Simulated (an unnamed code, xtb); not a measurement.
## Relative energy of two structures of GeH5NP

Structure I: `[NH2][GeH2][PH]`, a doublet. Structure II: a doublet given by its coordinates. Both are isolated molecules in the gas phase, relaxed with B3LYP-D3(BJ)/def2-SVP; the shapes shown needn't be the lowest conformers.

I (Å):

```xyz
8

Ge    0.1044   -0.5178    0.1065
N    -1.1194   -0.0045    1.4033
P     1.6381    1.1530   -0.5211
H    -0.7214   -0.9711   -1.1184
H     0.8916   -1.7041    0.6998
H    -0.6839    0.2494    2.2899
H    -1.7122    0.7743    1.1165
H     0.5739    2.0216   -0.9411
```

II (Å):

| atom | x (Å) | y (Å) | z (Å) |
| --- | --- | --- | --- |
| Ge | -0.4151 | -0.1031 | -1.0903 |
| N | -1.1419 | -0.7634 | 0.9426 |
| P | 1.0874 | -2.0080 | -0.9643 |
| H | -2.1353 | -1.0024 | 0.9395 |
| H | -0.9916 | -0.0496 | 1.6581 |
| H | -0.6071 | -1.5990 | 1.1988 |
| H | 2.3007 | -1.3582 | -1.3504 |
| H | 0.8504 | -2.5623 | -2.2605 |

Close contacts (Å): Ge1–N2 2.26, Ge1–P3 2.43, N2–H4 1.02, N2–H5 1.02, N2–H6 1.02, P3–H7 1.43, P3–H8 1.43.

Runs give these differences E(II) − E(I): GFN2-xTB +0.87 kcal/mol; HF/STO-3G +50.73 kcal/mol (at GFN2-xTB geometries); r2SCAN-D4/def2-SVP −3.36 kcal/mol (at GFN2-xTB geometries).

Q: Estimate E(II) − E(I) at the level CCSD(T)/def2-SVP + ΔMP2/def2-TZVPP.

A: Too close to call at this level: CCSD(T)/def2-SVP + ΔMP2/def2-TZVPP gives E(II) − E(I) = −0.19 kcal/mol.

Level by level:

| level | geometry | E(II) − E(I) (kcal/mol) | departure from the last row (kcal/mol) | job, with rough time for the two |
| --- | --- | --- | --- | --- |
| GFN2-xTB | GFN2-xTB | +0.87 | +1.06 | optimisation |
| HF/STO-3G | GFN2-xTB | +50.73 | +50.92 | single point, 0.32 s |
| r2SCAN-D4/def2-SVP | GFN2-xTB | −3.36 | −3.17 | single point, 2.5 s |
| B3LYP-D3(BJ)/def2-SVP | B3LYP-D3(BJ)/def2-SVP | −7.68 | −7.49 | optimisation, 53 s |
| HF/def2-SVP | B3LYP-D3(BJ)/def2-SVP | +0.43 | +0.63 | part of the CCSD(T) run |
| MP2/def2-SVP | B3LYP-D3(BJ)/def2-SVP | −1.31 | −1.11 | part of the CCSD(T) run |
| CCSD(T)/def2-SVP | B3LYP-D3(BJ)/def2-SVP | −2.73 | −2.53 | single point |
| CCSD(T)/def2-SVP + ΔMP2/def2-TZVPP | B3LYP-D3(BJ)/def2-SVP | −0.19 |  | single point, 23 s |

The largest departure from CCSD(T)/def2-SVP + ΔMP2/def2-TZVPP is that of HF/STO-3G, 50.92 kcal/mol. The last row adds to CCSD(T) the change of the MP2 difference between the two basis sets, here +2.53 kcal/mol.

With harmonic frequencies from B3LYP-D3(BJ)/def2-SVP (ideal gas, rigid rotor, one conformer each, 298.15 K, 1 atm): on the last row, ΔE + ΔZPE = +3.20, ΔH = +3.45, ΔG = +2.37 kcal/mol.

Open shells are spin-unrestricted. The correlated steps freeze 15 core orbitals; the filled d shell of Ge is correlated, in a basis made for valence electrons. Mirror images aren't counted in ΔG. Run with the unnamed code, xtb 6.7.1; the last row on 2 threads of Intel(R) Xeon(R) 6975P-C (Granite Rapids) on a shared host.
